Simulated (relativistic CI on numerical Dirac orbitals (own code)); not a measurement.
Energy levels of Fl56+

These numbers are calculated, not measured: Dirac-Coulomb-Breit CI, separate exchange-only KLI orbitals for each configuration, model QED (radiative potential, 1s self-energy scaled to tabulated hydrogen-like ionisation energies up to Z = 110 and extrapolated), unscaled Slater integrals (own radial code, finite nucleus).

CI space (outside the closed core [Ar] 3d10): 4s²4p⁶4d¹⁰4f¹², 4s²4p⁶4d⁹4f¹³, 4s²4p⁶4d¹⁰4f¹¹5s, 4s²4p⁶4d⁸4f¹⁴, 4s²4p⁶4d¹⁰4f¹⁰5s², 4s²4p⁵4d¹⁰4f¹³, 4s²4p⁶4d¹⁰4f¹¹5p, 4s²4p⁶4d¹⁰4f¹⁰5s5p, 4s²4p⁶4d⁹4f¹²5s, 4s²4p⁴4d¹⁰4f¹⁴, 4s²4p⁶4d⁸4f¹³5s, 4s4p⁶4d¹⁰4f¹³, 4s²4p⁶4d¹⁰4f¹¹5f, 4s²4p⁵4d¹⁰4f¹¹5s², 4p⁶4d¹⁰4f¹⁴, 4s4p⁶4d⁹4f¹⁴. Levels of other configurations are missing.

The lowest level is 4s²4p⁶4d¹⁰4f¹² ³H6, with 92 % of that term; Hund's rules for 4s²4p⁶4d¹⁰4f¹² give ³H with J = 6, in agreement.

```
No.     Configuration  Term  J   E (eV)    %  Next component (%)      jj configuration (%)
  1    4s²4p⁶4d¹⁰4f¹²    ³H  6    0.000   92                8 ¹I              4f7/2^6 (99)
  2    4s²4p⁶4d¹⁰4f¹²    ³F  4    2.105   60               36 ¹G             4f7/2^6 (100)
  3    4s²4p⁶4d¹⁰4f¹²    ¹D  2   10.741   53               30 ³P              4f7/2^6 (99)
  4    4s²4p⁶4d¹⁰4f¹²    ³P  0   24.817   54               46 ¹S              4f7/2^6 (99)
  5    4s²4p⁶4d¹⁰4f¹²    ³H  5   41.334  100                         4f5/2^5 4f7/2^7 (100)
  6    4s²4p⁶4d¹⁰4f¹²    ¹G  4   44.157   39               37 ³F     4f5/2^5 4f7/2^7 (100)
  7    4s²4p⁶4d¹⁰4f¹²    ³F  3   44.959  100                         4f5/2^5 4f7/2^7 (100)
  8    4s²4p⁶4d¹⁰4f¹²    ³P  2   52.532   57               38 ³F      4f5/2^5 4f7/2^7 (98)
  9    4s²4p⁶4d¹⁰4f¹²    ¹I  6   53.981   92                8 ³H      4f5/2^5 4f7/2^7 (99)
 10    4s²4p⁶4d¹⁰4f¹²    ³P  1   57.683  100                         4f5/2^5 4f7/2^7 (100)
 11    4s²4p⁶4d¹⁰4f¹²    ³H  4   85.181   72               25 ¹G     4f5/2^4 4f7/2^8 (100)
 12    4s²4p⁶4d¹⁰4f¹²    ³F  2   92.406   45               42 ¹D      4f5/2^4 4f7/2^8 (99)
 13    4s²4p⁶4d¹⁰4f¹²    ¹S  0  110.003   54               46 ³P      4f5/2^4 4f7/2^8 (99)
 14  4s²4p⁶4d¹⁰4f¹¹5s   ⁵I°  8  467.550   74              24 ³K°           4f7/2^5 5s (98)
 15  4s²4p⁶4d¹⁰4f¹¹5s   ³I°  7  470.777   55              17 ⁵I°           4f7/2^5 5s (98)
 16  4s²4p⁶4d¹⁰4f¹¹5s   ³G°  5  474.351   47              35 ⁵F°           4f7/2^5 5s (99)
 17  4s²4p⁶4d¹⁰4f¹¹5s   ³F°  4  476.205   25              25 ¹G°           4f7/2^5 5s (99)
 18  4s²4p⁶4d¹⁰4f¹¹5s   ³H°  6  477.038   49              40 ⁵G°           4f7/2^5 5s (98)
 19  4s²4p⁶4d¹⁰4f¹¹5s   ³P°  2  479.208   40              24 ³D°           4f7/2^5 5s (99)
 20  4s²4p⁶4d¹⁰4f¹¹5s   ³G°  5  479.212   29              27 ¹H°           4f7/2^5 5s (98)
 21  4s²4p⁶4d¹⁰4f¹¹5s   ³D°  1  480.047   41              24 ¹P°          4f7/2^5 5s (100)
 22  4s²4p⁶4d¹⁰4f¹¹5s   ³D°  3  487.047   61              15 ⁵D°           4f7/2^5 5s (97)
 23  4s²4p⁶4d¹⁰4f¹¹5s   ³D°  2  488.237   35              33 ¹D°           4f7/2^5 5s (98)
 24  4s²4p⁶4d¹⁰4f¹¹5s   ³F°  4  491.361   51              20 ⁵D°           4f7/2^5 5s (97)
 25  4s²4p⁶4d¹⁰4f¹¹5s   ¹F°  3  492.901   28              26 ³F°           4f7/2^5 5s (97)
 26  4s²4p⁶4d¹⁰4f¹¹5s   ⁵I°  7  509.171   72              20 ³I°   4f5/2^5 4f7/2^6 5s (99)
 27  4s²4p⁶4d¹⁰4f¹¹5s   ⁵I°  6  510.600   49              40 ³I°   4f5/2^5 4f7/2^6 5s (99)
 28  4s²4p⁶4d¹⁰4f¹¹5s   ⁵F°  5  515.394   38              29 ³H°   4f5/2^5 4f7/2^6 5s (99)
 29  4s²4p⁶4d¹⁰4f¹¹5s   ³H°  4  515.782   32              30 ⁵F°   4f5/2^5 4f7/2^6 5s (99)
 30  4s²4p⁶4d¹⁰4f¹¹5s   ³H°  6  516.697   39              36 ⁵G°   4f5/2^5 4f7/2^6 5s (99)
 31  4s²4p⁶4d¹⁰4f¹¹5s   ³K°  8  517.943   52              24 ⁵I°   4f5/2^5 4f7/2^6 5s (97)
 32  4s²4p⁶4d¹⁰4f¹¹5s   ³F°  4  518.042   29              29 ⁵F°   4f5/2^5 4f7/2^6 5s (99)
 33  4s²4p⁶4d¹⁰4f¹¹5s   ¹H°  5  518.383   28              25 ⁵G°   4f5/2^5 4f7/2^6 5s (98)
 34  4s²4p⁶4d¹⁰4f¹¹5s   ³G°  3  518.397   34              32 ⁵F°  4f5/2^5 4f7/2^6 5s (100)
 35  4s²4p⁶4d¹⁰4f¹¹5s   ⁵S°  2  518.503   48              23 ³D°   4f5/2^5 4f7/2^6 5s (99)
 36  4s²4p⁶4d¹⁰4f¹¹5s   ³K°  7  519.476   28              25 ³L°   4f5/2^5 4f7/2^6 5s (98)
 37  4s²4p⁶4d¹⁰4f¹¹5s   ³S°  1  520.222   44              25 ⁵F°  4f5/2^5 4f7/2^6 5s (100)
 38  4s²4p⁶4d¹⁰4f¹¹5s   ⁵G°  5  521.377   44              28 ³G°   4f5/2^5 4f7/2^6 5s (98)
 39  4s²4p⁶4d¹⁰4f¹¹5s   ³D°  3  522.663   52              23 ³F°   4f5/2^5 4f7/2^6 5s (99)
 40  4s²4p⁶4d¹⁰4f¹¹5s   ³G°  4  522.994   34              32 ⁵G°   4f5/2^5 4f7/2^6 5s (99)
 41  4s²4p⁶4d¹⁰4f¹¹5s   ¹D°  2  523.821   39              21 ³D°   4f5/2^5 4f7/2^6 5s (98)
 42  4s²4p⁶4d¹⁰4f¹¹5s   ³P°  0  524.256   75              25 ⁵D°  4f5/2^5 4f7/2^6 5s (100)
 43  4s²4p⁶4d¹⁰4f¹¹5s   ³P°  1  525.278   45              26 ¹P°  4f5/2^5 4f7/2^6 5s (100)
 44  4s²4p⁶4d¹⁰4f¹¹5s   ³I°  7  525.351   72              16 ¹K°  4f5/2^5 4f7/2^6 5s (100)
 45  4s²4p⁶4d¹⁰4f¹¹5s   ³I°  6  525.494   57              18 ³H°   4f5/2^5 4f7/2^6 5s (99)
```

Energies count from the lowest computed level; ° marks odd parity. Filled j subshells are mostly left out of the jj labels.

The mean weight of the leading LS term, summed over parents, in these 45 levels is 53 %, and that of the leading jj configuration (from the same eigenvectors) 99 %, so jj coupling describes them better and the LS labels are nominal.

At this charge energies of transitions that change n are usually good to better than 1 %, and those within a shell (Δn = 0) to a few per cent.

LS names give the leading component of a level, which can be under half, so a name can repeat, a term be missing and a line seem to break the LS rules.

Timing: the calculation behind this took 3 s of wall time on one thread (processor not recorded).
